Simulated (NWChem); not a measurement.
|  | SMILES | formula | geometry optimised at |
|---|---|---|---|
| A | [SnH4] | SnH4 | PBE0/def2-SVP |
| B | C[Si]Br | CH3BrSi, singlet | PBE0/def2-SVP |
| C | [HfH4] | HfH4 | PBE0/def2-SVP |
| D | [CH3][HfH3] | CH6Hf | PBE0/def2-SVP |

Rank by static isotropic polarisability, lowest first, as NWChem gives it at PBE0/def2-SVPD; def2 core potentials past Kr.

A (44.9 bohr³), C (50.7 bohr³), D (63.1 bohr³), B (67.5 bohr³)
